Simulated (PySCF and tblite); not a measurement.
Values are calculated unless marked as measured or tabulated.
5 regioisomers of C6H6GeS:

| isomer | SMILES |
| --- | --- |
| A | [CH:1]#[C:2][c:3]1[cH:4][cH:5][s:6][c:7]1[GeH3:8] |
| B | [CH:1]#[C:2][c:3]1[cH:4][s:5][cH:6][c:7]1[GeH3:8] |
| C | [CH:1]#[C:2][c:3]1[cH:4][s:5][c:6]([GeH3:7])[cH:8]1 |
| D | [CH:1]#[C:2][c:3]1[s:4][cH:5][cH:6][c:7]1[GeH3:8] |
| E | [CH:1]#[C:2][c:3]1[cH:4][c:5]([GeH3:6])[cH:7][s:8]1 |

Each isomer is a Boltzmann average at 298.15 K over at most 3 conformers: GFN2-xTB geometries, energies PBE0/pcSseg-1 (D3(BJ) added where defined), GFN2-xTB thermal terms. Programs: PySCF with density fitting and tblite.

(1) Rank the isomers by free energy at 298.15 K.

Results:

(1) 
| isomer | ΔG (kcal/mol) | ΔE, lowest conformer | conformers | largest weight % | rms dipole (D) |
| --- | --- | --- | --- | --- | --- |
| A | 0.0 | 0.0 | 1 | 100 | 0.52 |
| D | 0.8 | 0.6 | 1 | 100 | 0.65 |
| C | 1.0 | 0.7 | 1 | 100 | 0.20 |
| B | 1.0 | 0.8 | 1 | 100 | 0.29 |
| E | 1.3 | 1.2 | 1 | 100 | 0.43 |

The calculation behind this (14 atoms in its input) took 3.8 min of wall time on one thread of Arm Neoverse V1, with a peak memory of 1.1 GiB. The host was shared with other jobs.
